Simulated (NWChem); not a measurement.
|  | SMILES | formula | geometry optimised at |
|---|---|---|---|
| A | C[O][Pb][Cl] | CH3ClOPb, singlet | PBE0/def2-SVP |
| B | ClB(O)Cl | BHOCl2 | B3LYP/6-31G* (spherical d) |
| C | OB(F)Cl | BHOClF | B3LYP/6-31G* (spherical d) |
| D | B(Br)(Cl)O | BHOBrCl | B3LYP/6-31G* (spherical d) |

Q: Rank by lowest singlet excitation energy, lowest first, as NWChem gives it at PBE/def2-SVPD, TDA; def2 core potentials past Kr. Flexible species stand in one conformer each, which need not be the lowest.

A: A (3.21 eV), D (5.55 eV), B (6.23 eV), C (7.12 eV)
